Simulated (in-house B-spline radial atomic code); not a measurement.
Ionisation energies with and without relativity, with size and susceptibility from the Dirac run. Dirac energy differences include first-order Breit, QED and recoil terms. NIST's values go from ground level to ground level; the uncertainty of those that are theory runs from under 0.1 % in few-electron ions to several per cent in heavy many-electron ones. Computed with a radial B-spline atomic code at the basis-set limit: non-relativistic Hartree-Fock and Dirac-Hartree-Fock, averages of the configuration (point nuclei without relativity, finite nuclei with it).

For ions that NIST doesn't list, the configuration is carried over from the isoelectronic series.

| ion | configuration | configuration after | ionisation non-relativistic (eV) | ionisation Dirac Breit and QED (eV) | tabulated value (eV) | tabulated kind | radius at density 0.001 (bohr) | diamagnetic susceptibility (10⁻⁶ cm³/mol) |
| --- | --- | --- | --- | --- | --- | --- | --- | --- |
| Ti2+ | [Ar] 3d2 | [Ar] 3d1 | 25.67 | 25.52 | 27.49171 | measured | 3.107 | -13.074 |
| Rb2+ | [Ar] 3d10 4s2 4p5 | [Ar] 3d10 4s2 4p4 | ? | ? | ? | semi-empirical | ? | ? |
| Pr2+ | [Xe] 4f3 | [Xe] 4f2 | 21.26 | 18.02 | 21.6237 | measured | 3.621 | -33.67 |
| Nd2+ | [Xe] 4f4 | [Xe] 4f3 | ? | ? | ? | semi-empirical | ? | ? |
| Mc2+ | [Rn] 5f14 6d10 7s2 7p1 | [Rn] 5f14 6d10 7s2 | 20.81 | 22.38 | - | - | 4.016 | -52.682 |

Question: Fill in the row of Rb2+.

Answer: ionisation non-relativistic (eV): 39.04; ionisation Dirac Breit and QED (eV): 39.10; tabulated value (eV): 39.247; radius at density 0.001 (bohr): 3.411; diamagnetic susceptibility (10⁻⁶ cm³/mol): -20.752.

Question: Fill in the row of Nd2+.

Answer: ionisation non-relativistic (eV): 22.05; ionisation Dirac Breit and QED (eV): 18.68; tabulated value (eV): 22.09; radius at density 0.001 (bohr): 3.578; diamagnetic susceptibility (10⁻⁶ cm³/mol): -33.099.

Time and hardware: 20 timed runs behind this needed 0.05 to 2.4 s of wall time each (median 0.72 s), on one thread (processor not recorded).
